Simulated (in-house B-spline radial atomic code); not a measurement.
Inner levels of francium as electrons are removed. A shift is the extra binding of the orbital against the neutral atom ([Rn] 7s1). Computed with a B-spline radial code for spherical atoms: non-relativistic Hartree-Fock, average of the configuration, point nuclei.

This level leaves out relativity, spin-orbit splitting included, which matters for heavy ions.

| ion | configuration | shift of 1s (eV) | radius of 1s (bohr) | Σ<r²> (bohr²) | change of density at nucleus (bohr⁻³) |
| --- | --- | --- | --- | --- | --- |
| Fr74+ | [Ne] 3s2 3p1 | 6715.5 | 0.017377 | 0.13163 | 546.07 |
| Fr75+ | [Ne] 3s2 | 6942.17 | 0.017375 | 0.10265 | 775.62 |
| Fr76+ | [Ne] 3s1 | 7151.48 | 0.017375 | 0.070746 | -5597.11 |
| Fr77+ | [He] 2s2 2p6 | 7362.18 | 0.017374 | 0.039248 | -12070 |
| Fr78+ | [He] 2s2 2p5 | 7880.61 | 0.017365 | 0.034529 | -11471.9 |
| Fr79+ | [He] 2s2 2p4 | 8403.14 | 0.017357 | 0.029903 | -10867.4 |
| Fr80+ | [He] 2s2 2p3 | 8929.76 | 0.017348 | 0.025369 | -10256.8 |
| Fr81+ | [He] 2s2 2p2 | 9460.46 | 0.017339 | 0.020925 | -9639.86 |
| Fr82+ | [He] 2s2 2p1 | 9995.23 | 0.01733 | 0.016568 | -9016.65 |
| Fr83+ | [He] 2s2 | 10534.1 | 0.017321 | 0.012297 | -8387.18 |
| Fr84+ | [He] 2s1 | 10995.7 | 0.01732 | 0.0065108 | -33136.1 |
| Fr85+ | 1s2 | 11460 | 0.017316 | 0.00080002 | -58244.8 |
| Fr86+ | 1s1 | 12935.1 | 0.017241 | 0.00039635 | -264645 |

Cost: 14 timed runs behind this took 0.02 to 0.11 s of wall time each (median 0.04 s), on one thread (processor not recorded).
